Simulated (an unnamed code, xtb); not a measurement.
## Ranking isomers of C2H7ClGeSi

4 gas-phase structures of C2H7ClGeSi, from a drawn sample of its isomers (lower ones may exist). Each was relaxed with GFN2-xTB; where two conformers were screened, the lower at r2SCAN-D4/def2-SVP is listed:

A. `C=[CH][GeH2][SiH2]Cl`, a singlet
B. `C=C[Si@@H](Cl)[GeH3]`, a singlet
C. `C=C[SiH2][GeH2][Cl]`, a singlet
D. `C=[CH][Ge@@H]([SiH3])[Cl]`, a singlet

**Question.** Which do you expect lowest at r2SCAN-D4/def2-SVP, and how would the others follow?

**Answer.** Calculated order at r2SCAN-D4/def2-SVP: B (0.0), C (5.7), A (6.1), D (6.6) kcal/mol. Less than 1 kcal/mol parts C and A; A and D, so the order within those pairs means little.

Energies above the lowest of each column, in kcal/mol; the last columns are at PBE-D3(BJ)/def2-SVP geometries:

```json
{"structure": "B", "GFN2-xTB": "7.9", "HF/STO-3G": "0.0", "r2SCAN-D4/def2-SVP": "0.0", "PBE-D3(BJ)/def2-SVP": "0.0", "CCSD(T)/def2-SVP + ΔMP2/def2-TZVPP": "0.0"}
{"structure": "C", "GFN2-xTB": "0.7", "HF/STO-3G": "3.2", "r2SCAN-D4/def2-SVP": "5.7", "PBE-D3(BJ)/def2-SVP": "5.4", "CCSD(T)/def2-SVP + ΔMP2/def2-TZVPP": "6.3"}
{"structure": "A", "GFN2-xTB": "6.9", "HF/STO-3G": "4.5", "r2SCAN-D4/def2-SVP": "6.1", "PBE-D3(BJ)/def2-SVP": "5.5", "CCSD(T)/def2-SVP + ΔMP2/def2-TZVPP": "4.7"}
{"structure": "D", "GFN2-xTB": "0.0", "HF/STO-3G": "3.1", "r2SCAN-D4/def2-SVP": "6.6", "PBE-D3(BJ)/def2-SVP": "7.4", "CCSD(T)/def2-SVP + ΔMP2/def2-TZVPP": "6.8"}
```

CCSD(T)/def2-SVP + ΔMP2/def2-TZVPP puts B lowest; GFN2-xTB picks D. CCSD(T)/def2-SVP + ΔMP2/def2-TZVPP orders those it was run on as B (0.0), A (4.7), C (6.3), D (6.8) kcal/mol. Less than 1 kcal/mol parts C and D, so the order within that pair means little. Flexible structures stand in one conformer each, not always the lowest. ΔMP2 is the change of the MP2 energy from the smaller to the larger basis.

Over these structures GFN2-xTB departs from r2SCAN-D4/def2-SVP by 5.1 kcal/mol on average once a common shift is removed. The r2SCAN-D4/def2-SVP energy: about 1.4 s on a shared host (unnamed code).

Hardware for the timed runs behind this: 2 threads of Intel Xeon 6975P-C (Granite Rapids). The machines were shared with other jobs. The unnamed code was a development build.
